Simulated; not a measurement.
Starting geometry of a relaxation: CH5NSi2, drawn as [SiH3]C1=N[SiH2]1; pre-relaxed with PBE0-D3(BJ)/def2-TZVP. The geometry shown is the pre-relaxed one.

```xyz
9

Si     1.6623     0.2300     0.2861
N     -0.8636    -1.1463     0.5843
Si    -1.8693    -0.0789    -0.4499
C     -0.1601    -0.1955     0.0961
H      1.9486     0.4727     1.7222
H      2.4728    -0.9084    -0.2144
H      1.9529     1.4491    -0.5048
H     -2.8405     0.7968     0.2323
H     -2.3032    -0.6194    -1.7518
```
Charge 0, spin multiplicity 1.

Problem. Describe the outcome of relaxing it with frozen-core MP2/def2-TZVP, restricted.

Solution. After 7 energy evaluations the energy has fallen by 0.019 eV and the intended bonds are there. The end point (Cs): first-order saddle, 88i cm⁻¹. The lowest imaginary mode moves mainly H6, H5, H7. The symmetry of the start probably held the run here.
Followed downhill from there, the structure relaxes by a further 0.033 eV and now the bonds are those of the previous point (now against before: another conformation, H–Si–C–N torsions 0/97/121° against 60/97/180°). The end point (Cs): minimum.

Final geometry:
```xyz
9

Si     1.6691     0.2104     0.2810
N     -1.0038    -0.7018     0.9945
Si    -1.8482    -0.1490    -0.5109
C     -0.1756    -0.1276     0.1736
H      2.2038    -0.2994     1.5589
H      2.3137    -0.4616    -0.8649
H      1.8628     1.6702     0.1737
H     -2.7378     1.0113    -0.3915
H     -2.2720    -1.1845    -1.4597
```

Another start of this set ends 2.68 eV lower at this level (bonds 3 C–H, 1 C–Si, 2 H–Si, 2 N–Si; Cs). Bonds are judged by distance (1.2 times the sum of covalent radii, 1.32 for bridging hydrogen, 1.5 where pieces are held stiffly; atoms across a flat four-ring of two O, N, S or halogen bridges, and doubly bridged s-block atoms, are not joined).
